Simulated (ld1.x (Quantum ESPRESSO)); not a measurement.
**Building the ultrasoft potential for tin (PBEsol, scalar-relativistic).**

* Element: Sn
* Generator: ld1.x (Quantum ESPRESSO) 7.5
* Type: ultrasoft
* Functional: PBEsol
* Relativity: scalar-relativistic
* Frozen core: [Kr] 4d10
* Valence charge: 4
* Reference configuration: 5s1.75 5p2.25
* Partial waves: 5s (bound): rcut 2.05, rcutus 2.45 bohr; 5s channel at 0.2 Ry: rcut 2.05, rcutus 2.45 bohr; 5p (bound): rcut 2.00, rcutus 2.75 bohr; 5p channel at 3.3 Ry: rcut 2.00, rcutus 2.75 bohr
* Local potential: all-electron potential smoothed inside 2.75 bohr (lloc = -1)
* Core correction: none
* Augmentation charge: PSQ, inside the norm-conserving radii

All-electron outer shells of the reference configuration (PBEsol, scalar-relativistic, ld1.x):

```tsv
shell	level (eV)	outermost node (bohr)	outermost maximum (bohr)
4p	-89.96	0.41	0.79
4d	-26.17	0.39	0.88
5s	-10.82	0.98	2.01
5p	-3.87	1.09	2.55
```

(1) Estimate the cutoffs (Ry, on a coarse ladder) from which the occupation-weighted sum of valence levels, in a spherical-Bessel basis at the reference potential, stays within 10 and 1 mRy of its value at 400 Ry.

(2) What does a ghost test show?

(3) Is the overlap operator S = 1 + Σ q|β⟩⟨β| positive definite (Bessel basis up to 400 Ry)?

(4) Which valence shell sets the plane-wave cutoff?

## Answers

(1) 6 Ry and 10 Ry.

(2) No extra level below or beside the all-electron valence levels (s, p, d, f tested).

(3) Yes: its lowest eigenvalue is 0.35 (s channel).

(4) 5p: its level needs 8 Ry to come within 1 mRy, against 6 Ry for 5s.

Its largest configuration-test error is +4.4 meV (5s2 5p2). Test run stopped at test 3 of 7 (negative rho).

Timing: the run behind this took 2.3 s (wall time) on one thread (processor not recorded).
